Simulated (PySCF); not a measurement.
## How methods differ on the ionisation energy of Cm⁶⁸⁺

Cm⁶⁸⁺ [Ar] 3d10 (1S) → Cm⁶⁹⁺ [Ar] 3d9 (2D), as a difference of total energies. Computed with PySCF 2.14 in an uncontracted even-tempered set (17 s from 21 bohr⁻², ratio 2.5; 13 p from 28 bohr⁻², ratio 2.5; 7 d from 28 bohr⁻², ratio 2.5; 4 f from 110 bohr⁻², ratio 2.7; 3 g from 170 bohr⁻², ratio 2.7), with scalar relativity by spin-free X2C-1e. Correlated levels: outer shells: [Ne] frozen; virtual orbitals above 40 to 60 times the deepest correlated orbital energy dropped. The calculations carry no spin-orbit coupling.

```tsv
method	ionisation energy (eV)
UHF	8369.1
LDA	8363.6
PBE	8362.9
PBE0	8365.1
r2SCAN	8366.1
M06-L	8369.0
revPBE	8362.9
MP2 (outer shells)	8370.8
SCS-MP2 (outer shells)	8370.5
```

A first-order spin-orbit estimate (lowest level to lowest level, LS coupling) adds -91.938 eV.

Breit and QED terms and the two-electron picture change are absent.

For comparison: 8270 ± 50 eV (theoretical estimate listed by NIST; NIST Atomic Spectra Database, ionization energies).
